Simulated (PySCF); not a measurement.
3,5-difluoropyridine, C₅H₃F₂N.
SMILES with atom numbers: `[F:1][c:2]1[cH:3][n:4][cH:5][c:6]([F:7])[cH:8]1`

Structure used (PBE0-D3(BJ)/def2-TZVP), in Å, numbered top down from 1:
```xyz
11
C5H3F2N angstrom
F      2.1371    1.3256   -0.5726
C      1.0661    0.5730   -0.3229
C      1.0002   -0.7136   -0.8300
N     -0.0466   -1.4954   -0.6067
C     -1.0527   -1.0311    0.1202
C     -1.0355    0.2480    0.6502
F     -2.0688    0.6741    1.3757
C      0.0373    1.0890    0.4382
H      1.8165   -1.1071   -1.4268
H     -1.9029   -1.6821    0.2950
H      0.0701    2.0919    0.8435
```

Definitions: NICS(0) = −σiso at the ring centroid; NICS(1) = −σiso and NICS(1)zz = −σzz at ±1 Å along the ring normal z. Level: GIAO B97-2/pcSseg-2 (PySCF, non-relativistic, gas phase) on the PBE0-D3(BJ)/def2-TZVP geometry, one conformer.

Ring bond lengths (Å): C2–C3 1.385, C3–N4 1.325, N4–C5 1.325, C5–C6 1.385, C6–C8 1.380, C8–C2 1.380.

Give the NICS values of each ring in ppm.

```json
{"ring": "C2–C3–N4–C5–C6–C8", "type": "6-membered ring with N; formal bonds all aromatic", "NICS(0)": "-10.7", "NICS(1), two faces": "-10.3 / -10.3", "NICS(1)zz, two faces": "-27.7 / -27.7", "rms pucker (Å)": "0.00", "centre to ring atoms, mean (Å)": "1.36"}
```

What do they say, and how far can they be read as aromaticity?

- C2–C3–N4–C5–C6–C8: mean NICS(1)zz -27.7 ppm, shielded, aromatic by this magnetic criterion (flat ring, no four-coordinate atom).

And the bond-length index? HOMA takes Krygowski's 1993 parameters.

- C2–C3–N4–C5–C6–C8: HOMA 0.99; the largest term is that of C6–C8, α(R − Ropt)² = 0.02. The geometric and the magnetic index point the same way.

At the second NICS(1) probe listed for ring C2–C3–N4–C5–C6–C8, 1 Å off the ring, how large is the induced field along the normal in 11.7 T applied along it?

NICSzz × B0 = -27.7 ppm × 11.7 T = -324 μT, against the applied field.

How shielded are the nuclei of the rings and their hydrogens (means over atoms taken as equivalent)?

| atoms | environment | σ isotropic (ppm) | principal values of the symmetric part, first atom (ppm) |
| --- | --- | --- | --- |
| C2 (×2) | aromatic C–F carbon | 16.4 | -68.0, 30.2, 86.9 |
| C3 (×2) | aromatic CH next to a ring nitrogen | 44.6 | -44.2, 38.7, 139.3 |
| N4 | pyridine-type nitrogen | -105.7 | -439.2, -174.3, 296.3 |
| C8 | aromatic CH carbon | 69.9 | 2.5, 45.1, 162.1 |
| H9 (×2) | aromatic hydrogen | 23.03 | 19.9, 22.1, 27.1 |
| H11 | aromatic hydrogen | 24.45 | 21.6, 24.0, 27.8 |

How do the values depend on the level or the medium?

```
                               level  NICS(0), C2–C3–N4–C5–C6–C8  mean NICS(1)zz, C2–C3–N4–C5–C6–C8
                 B97-2/pcSseg-2, gas                       -10.7                              -27.7
                   KT3/pcSseg-2, gas                       -10.6                              -26.7
                  PBE0/pcSseg-2, gas                       -10.6                              -27.8
               wB97X-D/pcSseg-2, gas                       -10.5                              -27.9
   WP04/pcSseg-2, IEF-PCM chloroform                       -11.1                              -27.2
wB97X-D/pcSseg-2, IEF-PCM chloroform                       -10.5                              -28.0
```

The geometry is the same throughout; the continuum's cavity takes Bondi-type radii × 1.2.

Wall-clock times with 11 atoms in the input: B97-2/pcSseg-2 NMR shielding, 47 s; WP04/pcSseg-2 NMR shielding, 47 s; PBE0/pcSseg-2 NMR shielding, 49 s; wB97X-D/pcSseg-2 NMR shielding (2 runs), 61 to 62 s each; KT3/pcSseg-2 NMR shielding, 67 s. They ran on one thread of Arm Neoverse V1. The times give a sense of scale, and aren't a controlled comparison. The hosts were shared with other jobs.
